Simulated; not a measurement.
CHClFNSi, SMILES `N#C[SiH](F)Cl`. The species carries charge 0 and has multiplicity 1.

Cartesian coordinates in Å:
```
N -0.907 2.279 -0.090
C -0.512 1.198 -0.046
Si 0.127 -0.521 0.087
F -0.796 -1.429 -0.816
Cl 2.017 -0.548 -0.615
H 0.071 -0.978 1.480
```

Problem. List the harmonic frequencies (cm⁻¹, unscaled) at PBE0-D4/def2-TZVP. (Estimate.)

Solution. Computed: 118, 175, 245, 362, 393, 565, 642, 819, 820, 943, 2320, 2344.

Problem. Is this a minimum?

Solution. Yes, all 12 modes are real.

Problem. Give the ideal-gas thermochemistry at 298.15 K and 1 bar (rigid rotor, harmonic oscillator; point group C1, symmetry number 1).

Solution. Zero-point energy 58.3 kJ/mol; H(298) − E = 76.0 kJ/mol; entropy 326.9 J/(mol·K), of which translation 167.4, rotation 114.4, vibration 45.1; G(298) − E = -21.5 kJ/mol.

Wall times of runs on this molecule (6 atoms): PBE0-D4/def2-TZVP relaxation, 24 s; PBE0-D4/def2-TZVP vibrational analysis, 75 s. They ran on 2 threads (processor not recorded). The program was a development build.
